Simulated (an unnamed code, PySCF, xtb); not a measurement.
Energy difference 2 R1 → P1, each structure at its B3LYP-D3(BJ)/def2-SVP stationary point, reached from a drawn start (curvature not checked).
P1, C12H12 (SMILES C12C3C4C1C1C4C4C5C3C2C5C14) (charge 0, multiplicity 1):
```xyz
24

C      1.55617     0.00003     0.78165
C      0.77811     1.34766     0.78165
C     -0.77806     1.34764     0.78165
C     -1.55617    -0.00003     0.78165
C     -0.77811    -1.34766     0.78165
C      0.77806    -1.34764     0.78165
H      2.49366     0.00000     1.35478
H      1.24683     2.15957     1.35478
H     -1.24681     2.15954     1.35480
H     -2.49366     0.00000     1.35478
H     -1.24683    -2.15957     1.35478
H      1.24681    -2.15954     1.35480
C      1.55617     0.00003    -0.78165
C      0.77811     1.34766    -0.78165
C     -0.77806     1.34764    -0.78165
C     -1.55617    -0.00003    -0.78165
C     -0.77811    -1.34766    -0.78165
C      0.77806    -1.34764    -0.78165
H      2.49366     0.00000    -1.35478
H      1.24683     2.15957    -1.35478
H     -1.24681     2.15954    -1.35480
H     -2.49366     0.00000    -1.35478
H     -1.24683    -2.15957    -1.35478
H      1.24681    -2.15954    -1.35480
```
R1: C6H6 (SMILES c1ccccc1), charge 0, multiplicity 1.

P less R. No zero-point or thermal terms.

Cores are frozen in the correlated methods.

The values were computed with the unnamed code (Gaussian orbitals); PySCF for the D3/D4 terms; xtb for the GFN methods. All values are computed, each at the level named.

```tsv
level	reaction energy (eV)
GFN2-xTB	0.802
PBE-D3(BJ)/def2-TZVPP	4.832
r2SCAN-D3(BJ)/def2-TZVPP	5.353
B3LYP-D3(BJ)/def2-TZVPP	5.842
PBE0-D3(BJ)/def2-TZVPP	4.468
wB97X-V/def2-TZVPP	4.182
MP2/cc-pVTZ	4.942
SCS-MP2/cc-pVTZ	___
SCS-MP2/cc-pVQZ	___
```

Task: Fill in the missing entries.

Result: 
- SCS-MP2/cc-pVTZ, reaction energy (eV): 4.924
- SCS-MP2/cc-pVQZ, reaction energy (eV): 4.925

The unnamed code is an electronic-structure program.
